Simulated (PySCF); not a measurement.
How the electrostatic solvation energy scales with the dielectric constant

System: CH$_{6}$F$_{2}$OSi$_{2}$ (SMILES C[Si](F)(F)O[SiH3]), singlet, at a GFN2-xTB geometry. Level: PBE0/6-31G run with PySCF. Sums are taken with unrounded values, so a last digit can differ.

IEF-PCM at a fixed geometry gives E(solvent) - E(gas) = -5.36 kcal/mol in dimethylsulfoxide (ε = 46.826). Other solvents: dichloromethane (ε = 8.93), tetrahydrofuran (ε = 7.4257), toluene (ε = 2.3741).

Q: Estimate the other solvents by scaling with f(ε) = (ε - 1)/(2ε + 1) (Onsager, for a dipole).

A: f = 0.4842 for dimethylsulfoxide; each estimate is -5.36 × f(ε)/0.4842.
| solvent | f(ε) | estimate (kcal/mol) | IEF-PCM run (kcal/mol) |
|---|---|---|---|
| dichloromethane | 0.4205 | -4.66 | -4.66 |
| tetrahydrofuran | 0.4054 | -4.49 | -4.50 |
| toluene | 0.2390 | -2.65 | -2.66 |
The scaling leaves out higher multipoles, the cavity's shape and the solute's polarisation. Cavity and dispersion terms are in neither column.
